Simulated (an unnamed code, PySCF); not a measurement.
In(H)(Br)(Et) (C2H6BrIn), SMILES C[CH2][InH][Br].

Coordinates come from a PBE0-D3(BJ)/def2-SVP optimisation. The structure was generated by enumeration; whether it is a known compound was not checked. The def2 effective core potentials stand for the cores of In; spin–orbit coupling is left out. Other conformers were not sampled.

Vertical ionisation energy (IE) and electron affinity (EA) in eV. Rows of orbital energies are one-electron estimates. Where ΔSCF, EOM or ADC give a negative EA the extra electron is unbound and the value depends on the basis.

```csv
level,IE,EA
"−ε(HOMO), −ε(LUMO), B3LYP/def2-TZVP (PySCF)",7.17,1.94
"−ε(HOMO), −ε(LUMO), PBE/def2-TZVP (PySCF)",6.23,2.37
"ΔSCF, CAM-B3LYP/def2-SVPD (unnamed code), final states of multiplicity 2 and 2",9.54,0.21
"ΔSCF, PBE/def2-SVPD (unnamed code), final states of multiplicity 2 and 2",…,…
```

### Question
What belongs in the gaps? (Estimate from the structure and the level; the computed values follow.)

### Answer

- ΔSCF, PBE/def2-SVPD (unnamed code), final states of multiplicity 2 and 2, IE: 8.96
- ΔSCF, PBE/def2-SVPD (unnamed code), final states of multiplicity 2 and 2, EA: 0.22

### Question
What vertical singlet–triplet gap does ΔSCF give with CAM-B3LYP/def2-SVPD (unnamed code) and with PBE/def2-SVPD (unnamed code)? (The exact figures need the calculation; the answer reports its results.)

### Answer
4.54 and 3.97 eV (triplet above singlet where positive).
